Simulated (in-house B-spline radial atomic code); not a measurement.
Inner levels of roentgenium as electrons are removed. A shift is the extra binding of the orbital against the neutral atom ([Rn] 5f14 6d10 7s1). The density at the nucleus is averaged over the nuclear charge. Computed with a radial B-spline atomic code at the basis-set limit: Dirac-Hartree-Fock, jj configuration that fills j = l - 1/2 first, finite nuclei.

For ions that NIST doesn't list, the configuration is carried over from the isoelectronic series.

A number in brackets counts the electrons of a j subshell.

| ion | configuration | shift of 3d5/2 (eV) | shift of 5f7/2 (eV) | shift of 2s1/2 (eV) | radius of 3d5/2 (bohr) | radius of 5f7/2 (bohr) | radius of 2s1/2 (bohr) | Σ<r²> (bohr²) | change of density at nucleus (bohr⁻³) |
| --- | --- | --- | --- | --- | --- | --- | --- | --- | --- |
| Rg | [Rn] 5f14 6d10 7s1 | 0 | 0 | 0 | 0.11215 | 0.73963 | 0.040983 | 77.781 | - |
| Rg+ | [Rn] 5f14 6d3/2(4) 6d5/2(5) 7s1 | 10.72 | 10.704 | 10.729 | 0.11215 | 0.73893 | 0.040983 | 68.461 | 243.8 |
| Rg2+ | [Rn] 5f14 6d3/2(4) 6d5/2(3) 7s2 | 25.287 | 25.104 | 25.379 | 0.11215 | 0.73671 | 0.040983 | 63.146 | 2446.7 |
| Rg3+ | [Rn] 5f14 6d3/2(4) 6d5/2(2) 7s2 | 38.896 | 38.536 | 39.047 | 0.11215 | 0.73527 | 0.040983 | 57.408 | 2975.7 |
| Rg4+ | [Rn] 5f14 6d3/2(4) 6d5/2(1) 7s2 | 53.513 | 52.896 | 53.748 | 0.11215 | 0.73358 | 0.040983 | 52.509 | 3535.8 |
| Rg5+ | [Rn] 5f14 6d3/2(4) 6d5/2(1) 7s1 | 66.113 | 65.344 | 66.363 | 0.11215 | 0.73307 | 0.040983 | 46.659 | 1574.6 |
| Rg6+ | [Rn] 5f14 6d3/2(4) 6d5/2(1) | 79.329 | 78.367 | 79.603 | 0.11215 | 0.73243 | 0.040983 | 41.35 | -669.4 |
| Rg7+ | [Rn] 5f14 6d3/2(4) | 96.213 | 94.787 | 96.625 | 0.11215 | 0.7302 | 0.040983 | 37.995 | -412.7 |
| Rg8+ | [Rn] 5f14 6d3/2(3) | 114.48 | 112.51 | 115.07 | 0.11215 | 0.72835 | 0.040983 | 35.102 | -39.4 |
| Rg9+ | [Rn] 5f14 6d3/2(2) | 133.47 | 130.84 | 134.28 | 0.11215 | 0.72631 | 0.040982 | 32.43 | 372.6 |
| Rg10+ | [Rn] 5f14 6d3/2(1) | 153.17 | 149.76 | 154.22 | 0.11214 | 0.7241 | 0.040982 | 29.945 | 822.2 |
| Rg11+ | [Rn] 5f14 | 173.53 | 169.22 | 174.86 | 0.11214 | 0.72173 | 0.040982 | 27.622 | 1309 |

Time and hardware: 12 timed runs behind this took 1.2 to 2.4 s of wall time each (median 1.7 s), on one thread (processor not recorded).
